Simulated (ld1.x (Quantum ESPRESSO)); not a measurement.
# Building the TM potential for Am (Z = 95) (PBE, scalar-relativistic).

Am (Z = 95), norm-conserving Troullier–Martins (Kleinman–Bylander form), made with ld1.x (Quantum ESPRESSO) 7.5 (PBE, scalar-relativistic). Core [Xe] 4f14 5d10 5f6, reference 6s2 6p6 6d1 7s0 7p0 (charge +2). Waves: 6p (bound): rc 2.30 bohr; 6d (bound): rc 3.10 bohr; 6f channel at -0.1 Ry: rc 3.30 bohr; 6s (bound): rc 1.30 bohr. Local part: the s channel. Core correction: none.

All-electron outer shells of the reference configuration (PBE, scalar-relativistic, ld1.x):

```json
{"shell": "6s", "level (eV)": "-67.76", "outermost node (bohr)": "0.73", "outermost maximum (bohr)": "1.26"}
{"shell": "6p", "level (eV)": "-39.00", "outermost node (bohr)": "0.83", "outermost maximum (bohr)": "1.50"}
{"shell": "5f", "level (eV)": "-19.66", "outermost node (bohr)": "0.41", "outermost maximum (bohr)": "0.95"}
{"shell": "7s", "level (eV)": "-15.66", "outermost node (bohr)": "1.62", "outermost maximum (bohr)": "3.03"}
{"shell": "6d", "level (eV)": "-14.48", "outermost node (bohr)": "1.00", "outermost maximum (bohr)": "2.16"}
{"shell": "7p", "level (eV)": "-10.43", "outermost node (bohr)": "2.03", "outermost maximum (bohr)": "3.94"}
```

**Question.** Does the generator finish with these settings?

**Answer.** Yes, a potential is produced.

**Question.** Estimate the cutoffs (Ry, on a coarse ladder) from which the occupation-weighted sum of valence levels, in a spherical-Bessel basis at the reference potential, stays within 10 and 1 mRy of its value at 400 Ry.

**Answer.** 60 Ry and 110 Ry.

**Question.** Does the potential have ghost states?

**Answer.** No extra level below or beside the all-electron valence levels (p, d, f, s tested).

**Question.** Which valence shell sets the plane-wave cutoff?

**Answer.** 6s: its level needs 100 Ry to come within 1 mRy, against 25 Ry for 6p.

**Question.** Tests: 6s2 6p6 6d1 7s2 7p0; 6s2 6p6 6d1 7s1 7p0; 6s2 6p6 6d0 7s0 7p0; 6s2 6p6 6d0 7s2 7p1; 6s1 6p6 6d1 7s2 7p0; 6s2 6p6 6d1 7s1 7p1; 6s2 6p6 6d1 7s0 7p2. Which has the largest error in its energy relative to the reference configuration, and how large is it?

**Answer.** 6s2 6p6 6d0 7s2 7p1, with +338 meV (all-electron minus pseudo) on -18.24 eV.

The run behind this took 5.1 s (wall time) on one thread (processor not recorded).
